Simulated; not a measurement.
## Ligand exchange: SbH2Cl + SiH2(SiH3)Cl → SiH3(SbH2) + SiH2Cl2

Species: SbH2Cl `[Cl][SbH2]`, singlet; SiH2(SiH3)Cl, singlet; SiH3(SbH2), singlet; SiH2Cl2 (dichlorosilane (DCS)) `Cl[SiH2]Cl`, singlet. The partners trade Cl for SiH3: Sb–Cl and Si–SiH3 bonds give way to Sb–SiH3 and Si–Cl.

Shapes, held fixed at every level: PBE0-D4/def2-TZVP. Programs: an electronic-structure code. The zero-point and thermal change to 298 K, harmonic and unscaled (PBE0-D4/def2-TZVP), is +1.2 kJ/mol.

```json
{"level": "SPW92/def2-TZVPP", "kind": "LDA", "ΔH(298 K) (kJ/mol)": "-71.7", "less CCSD(T)/def2-TZVPP": "+3.9", "core time (sum over the molecules)": "9.4 s"}
{"level": "BHLYP-D4/def2-TZVPP", "kind": "global hybrid", "ΔH(298 K) (kJ/mol)": "-68.7", "less CCSD(T)/def2-TZVPP": "+6.9", "core time (sum over the molecules)": "16 s"}
{"level": "r2SCAN0-D4/def2-TZVPP", "kind": "global hybrid", "ΔH(298 K) (kJ/mol)": "-74.8", "less CCSD(T)/def2-TZVPP": "+0.8", "core time (sum over the molecules)": "27 s"}
{"level": "wB97M-V/def2-TZVPP", "kind": "range-separated hybrid", "ΔH(298 K) (kJ/mol)": "-74.3", "less CCSD(T)/def2-TZVPP": "+1.3", "core time (sum over the molecules)": "57 s"}
{"level": "MP2/def2-SVP", "kind": "perturbation theory", "ΔH(298 K) (kJ/mol)": "-87.5", "less CCSD(T)/def2-TZVPP": "-11.9", "core time (sum over the molecules)": "–"}
{"level": "CCSD(T)/def2-SVP", "kind": "coupled cluster or CI", "ΔH(298 K) (kJ/mol)": "-79.0", "less CCSD(T)/def2-TZVPP": "-3.4", "core time (sum over the molecules)": "9.6 s"}
{"level": "CCSD/def2-SVP", "kind": "coupled cluster or CI", "ΔH(298 K) (kJ/mol)": "-78.7", "less CCSD(T)/def2-TZVPP": "-3.1", "core time (sum over the molecules)": "–"}
{"level": "CCSD(T)/def2-TZVPP", "kind": "coupled cluster or CI", "ΔH(298 K) (kJ/mol)": "-75.6", "less CCSD(T)/def2-TZVPP": "0.0", "core time (sum over the molecules)": "2.1 min"}
```

The highest level, CCSD(T)/def2-TZVPP, gives ΔH(298 K) = -75.6 kJ/mol; the levels span -87.5 to -68.7. The column of differences is taken from that level and isn't an error. No measured value is set beside it here. For atoms past krypton def2 sets carry core potentials with scalar relativity. Outer-core shells of Sb are correlated in most correlated rows, in sets that cover them unevenly. Core time is wall time times threads, on shared x86 and Arm servers, and rough.

Cost: 28 timed runs behind this (inputs of 4 to 8 atoms) took 0.55 to 92 s of wall time each (median 3.7 s), on 2 threads (processor not recorded). Among them: CCSD(T)/def2-SVP single point (4 runs), 0.55 to 2.3 s each; BHLYP-D4/def2-TZVPP single point (4 runs), 1 to 2.5 s each; r2SCAN0-D4/def2-TZVPP single point (4 runs), 2 to 4.1 s each; wB97M-V/def2-TZVPP single point (4 runs), 3.8 to 9 s each; CCSD(T)/def2-TZVPP single point (4 runs), 4.5 to 30 s each; PBE0-D4/def2-TZVP vibrational analysis (4 runs), 16 to 92 s each. Launch command of the longest: `dft run in.yaml --threads 2 --pin off --events-out ev --progress --plain --max-ram 32768MiB --backend cpu`. The times give a sense of scale, and aren't a controlled comparison. The program was a development build.
